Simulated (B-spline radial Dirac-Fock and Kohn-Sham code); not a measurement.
**EELS cross sections of the La M2 (3p1/2) edge**

System: atomic lanthanum, configuration [Xe] 5d1 6s2. Method: the first Born approximation with generalised oscillator strengths from a Dirac-Hartree-Slater potential (longitudinal and transverse terms; continuum final states only, so no white lines or fine structure). Computed with an atomic code on a B-spline grid. The edge is taken at 1209.0 eV (tabulated value).

Generalised oscillator strength df/dE of the whole subshell in 10⁻³ per eV, against momentum transfer:

```
q (1/a₀)  30 eV above  50 eV above  65 eV above  200 eV above
  0.0400        0.828        0.824        0.816         0.738
  0.0695        0.828        0.824        0.816         0.738
   0.121        0.829        0.824        0.817         0.738
   0.210        0.830        0.825        0.818         0.738
   0.365        0.834        0.829        0.821         0.740
   0.634        0.846        0.840        0.831         0.745
    1.10        0.881        0.871        0.860         0.761
    1.91        0.971        0.952        0.934         0.804
    3.33         1.13         1.10         1.07         0.904
    5.78         1.09         1.07         1.06         0.965
    10.0        0.475        0.479        0.480         0.518
    17.5       0.0453       0.0464       0.0470        0.0553
    30.3     0.000899     0.000926     0.000942       0.00110
```

As q goes to zero the values tend to the optical oscillator strength. At 200 eV above the edge the largest value on this grid is at q = 5.78 per a₀; a free electron at rest would take up the loss of 1409 eV at q = 10.2 per a₀, where the Bethe ridge forms once the loss is well above the edge energy.
